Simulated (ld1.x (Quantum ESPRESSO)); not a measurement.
# Pseudopotential generation for Er: TM, PBE, scalar-relativistic.

erbium (Er), norm-conserving Troullier–Martins (Kleinman–Bylander form), made with ld1.x (Quantum ESPRESSO) 7.5 (PBE, scalar-relativistic). Core [Kr] 4d10, reference 4f12 5s2 5p6 5d0 6s2 6p0. Waves: 5s (bound): rc 1.25 bohr; 5p (bound): rc 1.75 bohr; 5d (bound, empty): rc 2.55 bohr; 4f (bound): rc 1.15 bohr. Local part: all-electron potential smoothed inside 1.15 bohr (lloc = -1). Core correction: none.

Occupied shells without a wave of their own: 6s. They enter only through the test configuration that unscreens the potential.

All-electron outer shells of the reference configuration (PBE, scalar-relativistic, ld1.x):

| shell | level (eV) | outermost node (bohr) | outermost maximum (bohr) |
| --- | --- | --- | --- |
| 4p | -314.56 | 0.27 | 0.49 |
| 4d | -165.35 | 0.25 | 0.51 |
| 5s | -51.86 | 0.60 | 1.11 |
| 5p | -26.38 | 0.65 | 1.28 |
| 6s | -3.83 | 1.52 | 3.38 |
| 4f | -3.13 | – | 0.51 |
| 6p | -1.13 | 1.87 | 4.74 |
| 5d | -0.91 | 0.73 | 2.10 |

(1) Is a potential produced?

Results:

(1) No. ld1.x (Quantum ESPRESSO) 7.5 stopped with "run_pseudo: Errors in PS-KS equation": the pseudo-atom solver did not find the valence states with the expected number of nodes, which is the usual sign of a ghost state. Before that it printed "Warning: n=2, l=0 expected 1 nodes, found 2".

Run time: the run behind this lasted 0.8 s of wall time on one thread (processor not recorded).
